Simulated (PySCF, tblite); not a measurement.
Bond stretch in H5NSi, SMILES N[SiH3]. The Si1–N5 bond (Si1 also carries H, H, H; N5 carries H, H) is stretched with both fragments frozen at the PBE0/def2-TZVP optimised geometry.

- UCCSD(T) = CCSD(T) on UHF/cc-pVDZ, 6 core orbitals frozen (PySCF)
- GFN2-xTB, 300 K electronic temperature (tblite)
- UCCSD = CCSD on UHF/cc-pVDZ, 6 core orbitals frozen (PySCF)

Energies are in kJ/mol, each relative to the lowest point of its own curve near equilibrium.

```
R / Å  UCCSD(T)  GFN2-xTB  UCCSD
-----  --------  --------  -----
1.37      366.5     470.7  364.9
1.47      165.1     176.4  163.8
1.55       73.3      64.4   72.3
1.63       23.3      14.1   22.6
1.69        5.4       1.1    5.0
1.72        1.3       0.0    1.1
1.76        0.0       2.7    0.0
1.83        6.9      15.7    7.3
1.89       19.8      32.5   20.6
1.98       47.6      63.6   49.1
2.14      110.8     126.6  113.6
2.32      187.9     198.6  192.8
2.61      305.6     304.0  313.0
2.86          —     375.1  376.3
3.08          —     419.8  390.2
3.43          —     462.5  392.0
3.83          —     485.4  392.1
4.26          —         —  392.9
4.61          —         —  393.7
5.21          —         —  394.4
6.05          —         —  394.7
```

A dash means that the run gave no value there, or that the column was ended at a point which the program doubted or which failed a test of continuity chosen for this set; such a test can also cut sound points.

The unrestricted determinant behind UCCSD(T), UCCSD is spin-contaminated at 2.61 to 6.05 Å (<S²> up to 1.0, against 0.00 for a pure singlet).
